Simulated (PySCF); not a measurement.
Where the electron goes

Ga(OMe)3, C3H9GaO3.
Cartesian coordinates in Å at the PBE0-D3(BJ)/def2-SVP level; atoms count from 1:
```
atom  x, y, z in Å
Ga1    0.0005   -0.0090    0.0086
O2     1.4221    0.4063   -0.9559
C3     2.5971   -0.3584   -0.9959
H4     2.5747   -1.2350   -0.3238
H5     3.4629    0.2635   -0.7074
H6     2.7793   -0.7256   -2.0216
O7    -1.4322    1.0251   -0.0490
C8    -1.5322    2.1783   -0.8409
H9    -0.6264    2.3806   -1.4397
H10   -1.7186    3.0620   -0.2050
H11   -2.3834    2.0870   -1.5389
O12    0.0107   -1.4466    1.0391
C13   -1.0721   -1.8249    1.8473
H14   -0.7316   -1.9676    2.8881
H15   -1.4937   -2.7857    1.5017
H16   -1.8914   -1.0840    1.8600
```

Computed, not measured: TDDFT PBE0/def2-SVPD, vertical, gas phase, core orbitals frozen in the response in PySCF. The PBE0/def2-SVPD calculation is non-relativistic and has no spin–orbit coupling, an omission that weighs most on gallium.

Kohn–Sham orbitals with the atoms that hold most of them (Löwdin shares over 4%, at most four atoms; ? is withheld):

| orbital | ε (eV) | atoms |
| --- | --- | --- |
| LUMO+2 | 0.97 | Ga1 30%, O2 7%, O7 7%, O12 7% |
| LUMO+1 | 0.22 | Ga1 43%, O2 17%, O7 17%, O12 17% |
| LUMO | -0.90 | ? |
| HOMO | -7.91 | O7 42%, O12 16%, C8 11%, O2 6% |
| HOMO-1 | -7.91 | O2 37%, O12 27%, C3 9%, C13 7% |
| HOMO-2 | -8.35 | O7 38%, O2 14%, C8 12%, H9 7% |
| HOMO-3 | -8.35 | O12 32%, O2 26%, C13 10%, C3 8% |

Question: Give the leading atoms of the LUMO.

Answer: Ga1 (bonded to 3 O) 47%; O12 (bonded to C and Ga) 12%; O2 (bonded to C and Ga) 12%; O7 (bonded to C and Ga) 12%. By element: gallium 47%, oxygen 35%.

Within 0.005 eV of a neighbour in this list lie HOMO-1/HOMO.

Question: The HOMO–LUMO gap is 7.01 eV. Where does the response calculation put the lowest singlet, and from which orbitals?

Answer: S1 is at 5.55 eV (f = 0.0000), 1.46 eV below the gap, made of HOMO-1/HOMO→LUMO (98%). S1/S2 lie within about 0.01 eV of each other. 

Next come S2 at 5.55 eV (f 0.0000), HOMO-1/HOMO→LUMO (98%); S3 at 6.12 eV (f 0.022), HOMO-3/HOMO-2→LUMO (≥92%); S4 at 6.12 eV (f 0.022), HOMO-3/HOMO-2→LUMO (≥92%); S5 at 6.40 eV (f 0.037), HOMO-4→LUMO (97%).

Orbitals of the list HOMO-3 to LUMO+2 that lie within 0.01 eV of each other are written together with a slash and their weights summed (≥ marks a lower bound); for degenerate orbitals outside that list single weights are arbitrary.

Löwdin shares depend on the basis, the more so with diffuse functions.

On one thread, Arm Neoverse N1 (aarch64), no GPU, shared host, this took 2.1 min wall (with the writing of density and orbital grids) and 0.99 GiB of memory at its peak.

One conformer stands for the species.
